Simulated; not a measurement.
Frontier orbitals of C$_{3}$H$_{6}$BFO.

```xyz
12

B     0.5488   -1.6403   -0.4087
C     0.1151   -0.3158    0.2916
O     1.5902   -0.4033   -0.0993
C    -0.5239    0.8008   -0.4023
C    -1.2959    1.7035    0.1807
F    -1.5196    1.7110    1.5001
H     0.4001   -1.7474   -1.5897
H     0.7998   -2.5933    0.2720
H     0.0292   -0.2751    1.3733
H     2.1032   -0.5982    0.6926
H    -0.4154    0.8644   -1.4791
H    -1.8315    2.4937   -0.3310
```

Charge 0, multiplicity 1. The bonds changed during the relaxation, so this is another structure than the one it started from. All single points use the PBE0-D4/def2-TZVP geometry. It is one conformer, not always the lowest. Basis def2-TZVPP, the Gaussian-basis code of the program.

```json
{"functional": "PBE", "HOMO (eV)": "-6.13", "LUMO (eV)": "-1.44", "gap (eV)": "4.69"}
{"functional": "B97M-V", "HOMO (eV)": "-6.40", "LUMO (eV)": "-1.16", "gap (eV)": "5.24"}
{"functional": "PBE0", "HOMO (eV)": "-7.32", "LUMO (eV)": "-0.42", "gap (eV)": "6.90"}
{"functional": "B3LYP", "HOMO (eV)": "-7.13", "LUMO (eV)": "-0.71", "gap (eV)": "6.42"}
{"functional": "BHLYP", "HOMO (eV)": "-8.42", "LUMO (eV)": "0.56", "gap (eV)": "8.98"}
{"functional": "ωB97X-V", "HOMO (eV)": "-9.62", "LUMO (eV)": "1.74", "gap (eV)": "11.36"}
{"functional": "ωB97M-V", "HOMO (eV)": "-9.54", "LUMO (eV)": "1.43", "gap (eV)": "10.97"}
```

Against PBE, PBE0 changes HOMO and LUMO by −1.19 and +1.02 eV, ωB97M-V by −3.41 and +2.87 eV. A gap of 4.69 eV thus becomes 10.97 eV for the same molecule, so an orbital gap means little without its functional. A positive LUMO is unbound and depends on the basis.

B3LYP here is the variant with VWN-RPA as its local correlation; programs differ in this.

Wall-clock times of runs on this molecule (12 atoms): PBE0-D4/def2-TZVPP single point, 2.4 s; wB97X-V/def2-TZVPP single point, 6.5 s; B97M-V/def2-TZVPP single point, 8 s; wB97M-V/def2-TZVPP single point, 10 s; PBE0-D4/def2-TZVP relaxation, 41 s; PBE0-D4/def2-TZVP vibrational analysis, 2.4 min. They ran on 4 threads of Arm Neoverse V2. The hosts were shared, and the program was a development build.
